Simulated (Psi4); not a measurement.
The Psi4 input:
```
memory 2 GB

molecule mol {
0 2
  C     1.188537   -0.424238   -0.004752
  C     0.118637    0.590500   -0.003567
  N    -1.212300   -0.050011    0.007199
  H     1.483450   -0.892957    0.915867
  H     1.456114   -0.917577   -0.921124
  H     0.156730    1.218604   -0.896965
  H     0.167531    1.227693    0.882641
  H    -1.304807   -0.639290    0.829147
  H    -1.315965   -0.643969   -0.810038
}

set basis 3-21g
set reference uks

energy('pbe0')
print_variables()
```

Q: What does this run give for the <S^2>, nuclear repulsion energy, number of basis functions, dipole moment, total energy?

A: 
| Quantity | Result |
|---|---|
| <S^2> | 0.755 |
| nuclear repulsion energy | 76.7190 Eh |
| number of basis functions | 39 |
| dipole moment | 1.36 D |
| total energy | -133.591215 Ha |

These values belong to the state on which the SCF converged, which isn't shown to be the lowest.
